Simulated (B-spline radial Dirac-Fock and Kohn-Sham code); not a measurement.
## How the binding energies of Fm⁵³⁺ add up

System: the Fm⁵³⁺ ion, configuration 1s2 2s2 2p6 3s2 3p6 3d10 4s2 4p6 4d10 4f1; nuclear rms radius 5.8852 fm (A = 257).

Method: relaxed Dirac-Fock hole states (ΔSCF) with Breit and QED corrections and a finite nucleus. Computed with a radial atomic solver. The model has no electron correlation. Energies are counted from the vacuum level.

All terms are in eV, carry their sign (relaxation lowers the binding energy) and add up to the binding energy; ⟨r⟩ is the mean radius of the orbital in the initial state.

```
subshell  −ε (Koopmans)  relaxation    Gaunt  retardation  self-energy  vacuum polarisation  binding energy  ⟨r⟩ (bohr)
       K       145698.7      -80.27  -716.42        70.00      -483.93               137.67        144625.8       0.012
      L1        30468.0      -35.44   -93.44         7.72       -84.15                23.46         30286.1       0.049
      L2        29533.5      -41.83  -154.96        13.82       -11.31                 3.79         29343.0       0.040
      L3        23681.5      -34.04   -94.31        23.45        -7.92                -0.64         23568.1       0.051
      M1         9910.5      -11.31   -20.60         1.82       -20.11                 5.66          9865.9       0.128
      M2         9487.9      -12.70   -32.91         2.38        -3.30                 1.03          9442.4       0.120
      M3         8074.4       -9.97   -19.97         5.10        -2.29                -0.20          8047.1       0.140
      M4         7431.9      -12.71   -14.71         1.40         1.09                -0.22          7406.7       0.120
      M5         7161.7      -11.76   -10.67         1.54         0.43                -0.20          7141.1       0.125
      N1         4356.1       -2.08    -6.53         0.68        -6.30                 1.78          4343.7       0.265
      N2         4160.2       -2.27   -10.08         0.81        -1.01                 0.33          4148.0       0.260
      N3         3713.5       -1.71    -6.03         1.68        -0.73                -0.06          3706.7       0.290
      N4         3410.1       -1.99    -4.29         0.52         0.31                -0.07          3404.6       0.279
      N5         3325.3       -1.78    -3.08         0.58         0.11                -0.06          3321.1       0.287
    N6,7         2976.9       -2.23    -0.94         0.20         0.27                -0.05          2974.1       0.263
```

For the deepest level, K (1s), the Breit terms make up -0.447 % of the binding energy, QED -0.239 % and orbital relaxation -0.056 %.

Spin-orbit splittings: 2p 5774.9 eV, 3p 1395.3 eV, 3d 265.7 eV, 4p 441.3 eV, 4d 83.54 eV.

Going to the tabulated ground configuration of the next ion removes an electron from N6,7 (4f), computed at 2974.1 eV. NIST lists 2950 ± 150 eV as the ionisation energy of this species (theoretical), -24.10 eV from the computed value, within the stated uncertainty.
